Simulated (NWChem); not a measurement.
Molecule: C2H5NOSi; SMILES C1=N[Si@@H](C)O1

```xyz
10

C     -0.0506    -1.9559     0.4960
Si     0.0515    -0.3774    -0.4644
N      1.1195     0.9200     0.1166
C      0.0138     1.5285     0.3484
O     -1.1189     0.8358     0.0354
H     -0.0590    -1.7519     1.5765
H      0.8160    -2.5966     0.2675
H     -0.9626    -2.5137     0.2310
H      0.0168    -0.5927    -1.9353
H     -0.1270     2.5380     0.7686
```
Atoms are numbered in this order, from 1.

All runs: NWChem. Coordinates come from a PBE0/def2-SVP optimisation. Level: PBE0/def2-SVP with SMD (1 M gas to 1 M solution), gas-phase geometry. Reactions with the solvent are ignored.

For solvent acetone:

* **cavity-dispersion-structure term (kcal/mol)**: 0.7

**Question.** How do the values read with solvent 1-propanol instead?

**Answer.** 
| Item | Result |
|---|---|
| cavity-dispersion-structure term (kcal/mol) | 2.2 |
